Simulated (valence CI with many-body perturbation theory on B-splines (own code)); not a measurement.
The numbers below are computed, except where a source is named.
# Hs101+: magnetic and hyperfine properties of the levels

Level of theory: relativistic CI+MBPT: five valence electrons over a frozen Dirac-Fock core [He], a basis of 9 s, 9 p, 8 d, 6 f, 3 g, 1 h functions for each j, with the one-electron correlation potential Σ1 (screened to all orders), the two-electron term Σ2, the three-electron term Σ3, Breit, model QED; selected single and double excitations, second order for the rest (own B-spline code, finite nucleus).

The last digits are not significant, and no measured levels were compared; by estimate large intervals hold to a few tenths of a per cent, small ones and those within an open d or f shell to about a per cent. Among the levels kept, up to 1500 cm⁻¹ of a level comes from second order outside the variational space, and about a tenth of that is noise between levels of different J, which matters for small intervals.

A/g_I is the dipole constant over the nuclear g factor μ/I (μ in nuclear magnetons, uniformly magnetised nucleus), B/Q the quadrupole constant per barn. Both hold the static response of the core; the bare values leave it out. Large factors of s and p1/2 electrons are usually good to 5 to 10 %; those of open d and f shells near neutrality can be off by tens of per cent, and small factors of p3/2, d and f electrons come from cancelling terms and can be off by a factor of two or in sign, in half-filled shells by more. B is blank for J = 1/2, where it vanishes, and for nearly pure S terms. Energies count from the lowest level.

Levels are named by their leading jj configuration (3d3/2^4 stands for four electrons in 3d with j = 3/2), which in mixed levels can hold well under half, so a name can repeat and another be missing. Letters in brackets count levels of one name in rising energy.

```
                             Level  E (Ry)      g  A/g_I (MHz)  A/g_I bare  B/Q (MHz/b)  B/Q bare
        (2s^2 2p1/2^2 2p3/2) J=3/2     0.0  1.258      2930000     2980000      6320000   6320000
        (2s^2 2p1/2 2p3/2^2) J=3/2   667.3  1.397    -1.20e+07   -1.19e+07       140000    140000
        (2s^2 2p1/2 2p3/2^2) J=5/2   668.3  1.111     1.79e+07    1.80e+07        -6490     -6510
        (2s^2 2p1/2 2p3/2^2) J=1/2   676.2  0.538     7.79e+07    7.78e+07                       
        (2s 2p1/2^2 2p3/2^2) J=5/2   713.2  1.383     4.16e+07    4.13e+07       332000    332000
        (2s 2p1/2^2 2p3/2^2) J=1/2   727.2  1.889     1.96e+08    1.95e+08                       
        (2s 2p1/2^2 2p3/2^2) J=3/2   727.4  1.129    -3.58e+07   -3.54e+07      -281000   -281000
           (2s^2 2p1/2^2 3s) J=1/2  1318.2  1.954     5.66e+07    5.62e+07                       
        (2s^2 2p1/2^2 3p1/2) J=1/2  1332.1  0.613     2.39e+07    2.39e+07                       
              (2s^2 2p3/2^3) J=3/2  1347.7  1.251      2980000     3030000     -6500000  -6510000
      (2s 2p1/2 2p3/2^3) J=3/2 [a]  1386.0  1.559     4.06e+07    4.02e+07     -4930000  -4940000
          (2s 2p1/2 2p3/2^3) J=5/2  1388.7  1.233     5.69e+07    5.65e+07     -6740000  -6750000
      (2s 2p1/2 2p3/2^3) J=3/2 [b]  1399.1  0.937      1110000     1380000     -2480000  -2480000
          (2s 2p1/2 2p3/2^3) J=1/2  1399.3  1.293    -8.70e+07   -8.62e+07                       
           (2p1/2^2 2p3/2^3) J=3/2  1450.0  1.254      2800000     2940000     -6380000  -6390000
        (2s^2 2p1/2^2 3p3/2) J=3/2  1529.9  1.300       927000      951000      2100000   2100000
        (2s^2 2p1/2^2 3d3/2) J=3/2  1540.1  0.764       522000      523000       390000    391000
        (2s^2 2p1/2^2 3d5/2) J=5/2  1581.5  1.169       169000      169000       362000    364000
           (2s^2 2p1/2^2 4s) J=1/2  1985.4  1.969     2.22e+07    2.20e+07                       
   (2s^2 2p1/2 2p3/2 3s) J=3/2 [a]  1989.2  1.615      5110000     5060000      4210000   4210000
       (2s^2 2p1/2 2p3/2 3s) J=5/2  1990.1  1.251     2.88e+07    2.87e+07      6320000   6330000
       (2s^2 2p1/2 2p3/2 3s) J=1/2  1990.5  1.265    -3.95e+07   -3.92e+07                       
        (2s^2 2p1/2^2 4p1/2) J=1/2  1990.8  0.637      9810000     9790000                       
   (2s^2 2p1/2 2p3/2 3s) J=3/2 [b]  1991.2  0.891     1.81e+07    1.81e+07      3510000   3510000
    (2s^2 2p1/2 2p3/2 3p1/2) J=1/2  2002.5  1.702    -2.91e+07   -2.90e+07                       
(2s^2 2p1/2 2p3/2 3p1/2) J=3/2 [a]  2002.7  1.075     1.42e+07    1.42e+07      1240000   1240000
    (2s^2 2p1/2 2p3/2 3p1/2) J=5/2  2003.1  0.985     2.22e+07    2.22e+07      6290000   6290000
(2s^2 2p1/2 2p3/2 3p1/2) J=3/2 [b]  2011.0  1.253      4710000     4760000      6390000   6390000
       (2s 2p1/2^2 2p3/2 3s) J=5/2  2030.4  1.524     5.25e+07    5.21e+07      6370000   6380000
   (2s 2p1/2^2 2p3/2 3s) J=3/2 [a]  2034.5  1.354     5.86e+07    5.81e+07      3220000   3220000
       (2s 2p1/2^2 2p3/2 3s) J=1/2  2043.1  0.805    -7.97e+07   -7.88e+07                       
   (2s 2p1/2^2 2p3/2 3s) J=3/2 [b]  2044.8  1.335    -2.00e+07   -1.96e+07      4640000   4650000
    (2s 2p1/2^2 2p3/2 3p1/2) J=5/2  2045.1  1.257     4.59e+07    4.56e+07      6310000   6320000
(2s 2p1/2^2 2p3/2 3p1/2) J=3/2 [a]  2045.6  1.580     5.78e+07    5.73e+07      4360000   4360000
    (2s 2p1/2^2 2p3/2 3p1/2) J=1/2  2056.7  1.249    -6.88e+07   -6.80e+07                       
(2s 2p1/2^2 2p3/2 3p1/2) J=3/2 [b]  2056.7  0.931    -2.33e+07   -2.29e+07      3450000   3450000
        (2s^2 2p1/2^2 4p3/2) J=3/2  2072.4  1.315       485000      495000       927000    928000
                (2s 2p3/2^4) J=1/2  2073.4  1.861     1.98e+08    1.96e+08                       
        (2s^2 2p1/2^2 4d3/2) J=3/2  2076.3  0.780       208000      208000       186000    187000
        (2s^2 2p1/2^2 4d5/2) J=5/2  2094.0  1.182        77500       77400       164000    165000
```

The calculation behind this took 2.7 min of wall time on one thread of Arm Neoverse V2. The host was shared, so the time is rough.
